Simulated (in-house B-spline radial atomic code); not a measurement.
Solving the quasi-particle equation for 7s up of the flerovium ion Fl³⁺

Configuration [Rn] 5f14 6d10 7s1, highest spin, start Hartree-Fock, empty levels kept to 10666.7 hartree. Computed with a B-spline radial code for spherical atoms: all electrons, scalar-relativistic (spin-free one-electron X2C), finite nucleus, each spin shell either full or empty, empty states to l = 9 with an (l + 1/2)⁻⁴ tail; G0W0 by contour deformation at full frequency.

The configuration is carried over from the isoelectronic series.

Without the two-electron picture change, the correlation of inner shells comes somewhat too large for so heavy an element.

RPA overbinds a lone outer s electron by self-correlation, and G0W0 tends to as well.

At the mean-field level ε = -44.862 eV the matrix elements are Σx = -22.58 eV, v_xc = -22.58 eV and Σc(ε) = -1.653 eV, and the slope of the correlation self-energy is dΣc/dω = -0.0309. The quasi-particle energy solves E = ε + Σx − v_xc + Σc(E).

Task: What does the linearised equation give?

Result: Z = 1/(1 − dΣc/dω) = 1/1.0309 = 0.9700. The first-order shift is Σx − v_xc + Σc(ε) = -22.58 − (-22.58) + (-1.653) = -1.653 eV, so E ≈ ε + Z × shift = -44.862 + 0.9700 × (-1.653) = -46.465 eV.

Task: How does that compare with the full solution and with static screening?

Result: Solving the equation at full frequency dependence gives E = -46.464 eV, where Σc = -1.602 eV and the weight is 0.969; the linearised value is off by 1 meV. Leaving Z out would give -46.515 eV. Static COHSEX puts -3.351 eV in place of Σc and gives -48.213 eV, 1.75 eV deeper.

The run behind this took 13 s on one thread of Arm Neoverse N1. The host was shared, so the time is rough.
